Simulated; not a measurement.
Species: Pa XL. Configuration: [Kr] 4d10 4f6. Calculated with a radial shooting solver on a logarithmic mesh with Libxc functionals: non-relativistic Kohn-Sham, LB94 model potential, spin-polarised, spherical densities, point nucleus; open shells are filled with parallel spins first (spin-orbit coupling, left out, can overturn this in heavy ions); relativity is left out, which matters for an element this heavy.

Normalised radial functions P(r) = r R(r), r in bohr:

r          4f up
0.001005  0.0000
0.001452  0.0000
0.002081  0.0000
0.002982  0.0000
0.004309  0.0000
0.006176  0.0001
0.008852  0.0002
0.01269   0.0008
0.01833   0.0032
0.02628   0.0116
0.03766   0.0385
0.05441   0.1199
0.07799   0.3210
0.1118    0.7293
0.1602    1.3366
0.2315    1.8517
0.3318    1.7621
0.4756    1.0438
0.6872    0.3050
0.985     0.0335

4f up: eigenvalue -1774.8 eV, 0 radial nodes, <r> = 0.315 bohr, 90 % of the charge inside 0.474 bohr.

The run behind this took 0.17 s of wall time on one thread (processor not recorded).
